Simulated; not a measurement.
Ionisation ladder of tellurium, from Te to Te21+. Each ion is in the ground configuration listed by NIST, and IE = E(next ion) - E(this ion). Calculated with a radial shooting solver on a logarithmic mesh with Libxc functionals: scalar-relativistic Kohn-Sham, LDA (Slater exchange, VWN5 correlation), spin-polarised, spherical densities, finite nucleus; open shells are filled with parallel spins first (spin-orbit coupling, left out, can overturn this in heavy ions); Fermi nuclear charge, rms radius 4.7423 fm.

species      configuration  E (hartree)  IE, Delta-SCF (eV)  -e(HOMO) (eV)     HOMO  IE, NIST (eV)    kind  error (eV)
Te       [Kr] 4d10 5s2 5p4  -6788.68128               9.024          5.495  5p down          9.010    exp.      +0.014
Te+      [Kr] 4d10 5s2 5p3  -6788.34965              18.839         14.599    5p up           18.6    exp.      +0.239
Te2+     [Kr] 4d10 5s2 5p2  -6787.65735              27.748         23.202    5p up          27.84    exp.      -0.092
Te3+     [Kr] 4d10 5s2 5p1  -6786.63763              37.127         32.388    5p up         37.416    exp.      -0.288
Te4+         [Kr] 4d10 5s2  -6785.27323              59.317         53.775       5s             59    exp.      +0.017
Te5+         [Kr] 4d10 5s1  -6783.09336              71.925         66.198    5s up             69  theory      +2.825
Te6+             [Kr] 4d10  -6780.45017              124.56         113.93       4d          124.2    exp.        +0.4
Te7+              [Kr] 4d9  -6775.87276              146.43         135.39  4d down            143  theory        +3.4
Te8+              [Kr] 4d8  -6770.49159              169.08         157.67  4d down            167  theory        +2.1
Te9+              [Kr] 4d7  -6764.27796              192.45         180.70  4d down            191  theory        +1.3
Te10+             [Kr] 4d6  -6757.20565              216.46         204.40  4d down            215  theory        +1.5
Te11+             [Kr] 4d5  -6749.25101              247.59         234.85    4d up            245  theory        +2.6
Te12+             [Kr] 4d4  -6740.15207              273.63         260.57    4d up            272  theory        +1.6
Te13+             [Kr] 4d3  -6730.09630              300.29         286.93    4d up            299  theory        +1.3
Te14+             [Kr] 4d2  -6719.06067              327.54         313.90    4d up            328  theory        -0.5
Te15+             [Kr] 4d1  -6707.02367              355.33         341.43    4d up            354  theory        +1.3
Te16+                 [Kr]  -6693.96557              466.26         451.57       4p            461  theory        +5.3
Te17+    [Ar] 3d10 4s2 4p5  -6676.83094              496.05         481.30  4p down            491  theory        +5.1
Te18+    [Ar] 3d10 4s2 4p4  -6658.60130              525.80         511.14  4p down            522  theory        +3.8
Te19+    [Ar] 3d10 4s2 4p3  -6639.27838              563.66         548.22    4p up            555  theory        +8.7
Te20+    [Ar] 3d10 4s2 4p2  -6618.56415              594.96         579.49    4p up            599  theory        -4.0
Te21+    [Ar] 3d10 4s2 4p1  -6596.69970              626.13         610.79    4p up            633  theory        -6.9

Reference values: NIST Atomic Spectra Database (exp. = measured, semi-emp. = semi-empirical, theory = theoretical value adopted there). Errors are taken from the NIST values before rounding. The ionisation energy per charge of the ion left behind rises most, in proportion, at Te6+ ([Kr] 4d10), from 11.987 to 17.794 eV. Against the entries that are not theoretical the mean signed error is +0.1 % and the largest +1.3 %. Open shells are spherical and high-spin; term and fine-structure splittings are not resolved. Spin-orbit splitting is averaged out at the scalar-relativistic level.

Timing: 23 timed runs behind this took 0.12 to 0.18 s of wall time each (median 0.15 s), on one thread (processor not recorded).
